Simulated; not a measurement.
The lanthanum ion La3+, configuration [Xe].

All-electron calculation, Dirac Kohn-Sham, PBE, spin-unpolarised, spherical densities, point nucleus. Program: a radial shooting solver on a logarithmic mesh with Libxc functionals.

Energy parts (hartree):
| part | energy |
|---|---|
| total | -8496.1919 |
| kinetic | 9093.1530 |
| electron-nucleus | -20625.0241 |
| Hartree | 3238.9502 |
| exchange-correlation | -203.2710 |

Orbitals (lengths in bohr, moments of r in powers of bohr; r(max) is where P^2 peaks; r(90%) holds 90 % of the orbital's charge):
orbital,occ.,eigenvalue (hartree),<r>,r(90%),r(max),small-component weight
1s1/2,2,-1423.788,0.02507,0.0452,0.01607,4.44e-02
2s1/2,2,-227.2868,0.1070,0.166,0.09108,9.62e-03
2p1/2,2,-214.3930,0.08991,0.148,0.06950,9.65e-03
2p3/2,4,-199.2107,0.09601,0.156,0.07466,9.09e-03
3s1/2,2,-49.29198,0.2848,0.419,0.2606,2.93e-03
3p1/2,2,-43.85889,0.2747,0.413,0.2473,2.87e-03
3p3/2,4,-40.89966,0.2867,0.430,0.2585,2.71e-03
3d3/2,4,-31.38882,0.2577,0.404,0.2082,2.59e-03
3d5/2,6,-30.75575,0.2615,0.409,0.2114,2.55e-03
4s1/2,2,-10.63768,0.6541,0.940,0.6086,8.96e-04
4p1/2,2,-8.63851,0.6745,0.981,0.6191,8.31e-04
4p3/2,4,-8.00872,0.7014,1.02,0.6432,7.82e-04
4d3/2,4,-4.73227,0.7616,1.14,0.6673,6.41e-04
4d5/2,6,-4.62286,0.7712,1.16,0.6752,6.28e-04
5s1/2,2,-2.26397,1.541,2.20,1.405,2.04e-04
5p1/2,2,-1.71098,1.709,2.47,1.532,1.66e-04
5p3/2,4,-1.61378,1.778,2.57,1.594,1.55e-04

The highest occupied level is 5p3/2 at -43.913 eV. Summed over all electrons, <r^2> = 38.82 bohr^2, which gives a Langevin (diamagnetic) susceptibility term of -30.7 x 10^-6 cm^3/mol. For comparison, the ionisation energy in NIST's Atomic Spectra Database is 50.0 eV (semi-empirical). In exact Kohn-Sham theory the highest level is minus the ionisation energy, but local and semilocal functionals leave it too shallow, through self-interaction and a potential that decays too fast; potentials with the right tail come closer.

Run on one thread of a shared host, so times are rough (Arm Neoverse V2): 0.14 s of CPU time, 0.14 s wall, 14 iterations on 2501 mesh points.
